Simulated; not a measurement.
Results at the PBE0-D4/def2-TZVP geometry: size of the dipole moment (B3LYP/def2-TZVPP) 1.12 D; HOMO–LUMO gap (ωB97M-V/def2-TZVPP) 10.76 eV; size of the dipole moment (PBE/def2-TZVPP) 1.11 D.

Each molecule was computed in one conformer, which needn't be the lowest.

(1) Which molecule gave them?
A. `C[SiH2]SSC`
B. `FC(F)(F)S`
C. `CC(C)S`
D. `C=CS`

Answers

(1) D. The others give `FC(F)(F)S`: 1.47, 12.20, 1.30; `CC(C)S`: 1.62, 11.22, 1.62; `C[SiH2]SSC`: 1.52, 10.15, 1.49.

B3LYP here is the variant with VWN-RPA as its local correlation; programs differ in this.

Wall times of runs on species here: PBE0-D4/def2-TZVP vibrational analysis (4 runs), 20 to 93 s each. They ran on 2 to 4 threads of AMD EPYC 7R13 or Intel Xeon Platinum 8488C (where recorded), plus one NVIDIA H100 GPU for one of the runs. Some shared hosts and GPUs; development build.
